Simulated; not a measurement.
Compare A (`O[SiH2]C[SiH2]Cl`) with its isomer B (`O[SiH2]C([SiH3])Cl`).

Program: an electronic-structure code. Geometries: PBE0-D4/def2-TZVP. ΔE: electronic, gas phase. CBS: MP2 limit from def2 TZ/QZ plus the TZ coupled-cluster correction, frozen cores. DFT in def2-TZVPP. B3LYP here is the variant with VWN-RPA as its local correlation; programs differ in this. Each species was taken in one conformer, which may not be the lowest.

A:

```xyz
12

O    -0.736    0.549   -1.961
Si    0.667    0.749   -1.115
C     0.720   -0.344    0.401
Si   -0.893   -0.414    1.321
Cl   -0.631   -1.360    3.137
H    -0.843   -0.243   -2.488
H     1.847    0.461   -1.977
H     0.674    2.171   -0.701
H     1.493    0.045    1.075
H     1.014   -1.362    0.128
H    -1.409    0.945    1.609
H    -1.903   -1.196    0.572
```

B:

Z-matrix (Å, degrees):
```
Si
C 1 1.881
O 1 1.641 2 111.1
H 1 1.482 2 109.3 3 -117.0
H 1 1.486 2 107.2 3 122.8
Cl 2 1.806 1 106.3 3 -55.0
Si 2 1.883 1 116.1 3 -175.4
H 2 1.094 1 109.7 3 59.6
H 3 0.960 1 116.3 2 54.9
H 7 1.484 2 109.8 1 178.6
H 7 1.483 2 109.3 1 57.9
H 7 1.488 2 108.4 1 -61.6
```

Q: Which isomer does CCSD(T)/CBS put lower? Give the gap. (Best estimate.)

A: Computed: A, by 42.2 kcal/mol.

Q: Give E(B) − E(A) in kcal/mol with r2SCAN-D4, CCSD/def2-TZVPP, B3LYP-D4, B2PLYP, HF/def2-TZVPP, MP2/def2-TZVPP, ωB97M-V. (Best estimate.)

A: The calculation gave: r2SCAN-D4 42.9, CCSD/def2-TZVPP 42.5, B3LYP-D4 41.3, B2PLYP 42.5, HF/def2-TZVPP 44.7, MP2/def2-TZVPP 43.3, ωB97M-V 42.5. None reverses the order clearly.

Largest T1 diagnostic: 0.011.

From PBE to PBE0 (25 % exact exchange), in def2-TZVPP and without D4, E(B) − E(A) moves by +1.7 kcal/mol. In def2-TZVPP, CCSD(T) changes the Hartree–Fock value by −2.9 kcal/mol (the triples alone add −0.7 kcal/mol) and MP2 changes it by −1.4 kcal/mol.

Wall times of runs on species here (12 atoms): PBE0-D4/def2-TZVPP single point (2 runs), 4.5 to 5.5 s each; r2SCAN-D4/def2-TZVPP single point (2 runs), 6 to 7.5 s each; B3LYP-D4/def2-TZVPP single point (2 runs), 7.5 to 8.5 s each; wB97M-V/def2-TZVPP single point (2 runs), 14 to 17 s each; PBE0-D4/def2-TZVP relaxation (2 runs), 43 to 67 s each; CCSD(T)/def2-TZVPP single point (2 runs), 2.4 to 4.1 min each. They ran on 4 threads of Arm Neoverse V2 or Intel Xeon Platinum 8175M. The hosts were shared, and the program was a development build.
